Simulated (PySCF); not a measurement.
These 3 structures share the formula C4H10Zn (singlet state). Level of theory: PBE0-D3(BJ)/def2-SVP geometry optimisation, gas phase in PySCF 2.14.0. One conformer each; no zero-point energy, no entropy. No frequencies were run at this level. Point groups hold within 0.08 Å.

Question: Rank from lowest to highest electronic energy at this level (kJ/mol).
A. ZnMe(nPr) (`CC[CH2][Zn][CH3]`)
B. diethylzinc, `C[CH2][Zn][CH2]C`
C. ZnMe(iPr) (`[CH3][Zn][CH](C)C`)

Answer: A (0.0), C (8.7), B (18.8).

Neighbours about 10 kJ/mol apart or less (CC[CH2][Zn][CH3] and [CH3][Zn][CH](C)C; [CH3][Zn][CH](C)C and C[CH2][Zn][CH2]C) can change places with a better method, another conformer or zero-point energy.

```csv
SMILES,E (Eh),E rel (kJ/mol),dipole (D),point group,"A, B, C (MHz)"
CC[CH2][Zn][CH3],-1937.02208,0.0,0.12,near Cs,"18591, 1161, 1123"
[CH3][Zn][CH](C)C,-1937.01875,8.7,0.17,near Cs,"7538, 1749, 1511"
C[CH2][Zn][CH2]C,-1937.01491,18.8,0.05,C2,"15166, 1347, 1285"
```

Timing: 3 timed runs behind this (PBE0-D3(BJ)/def2-SVP geometry optimisation; inputs of 15 atoms) needed 56 to 73 s of wall time each, on one thread of Arm Neoverse V1. The hosts were shared, so the times are rough.
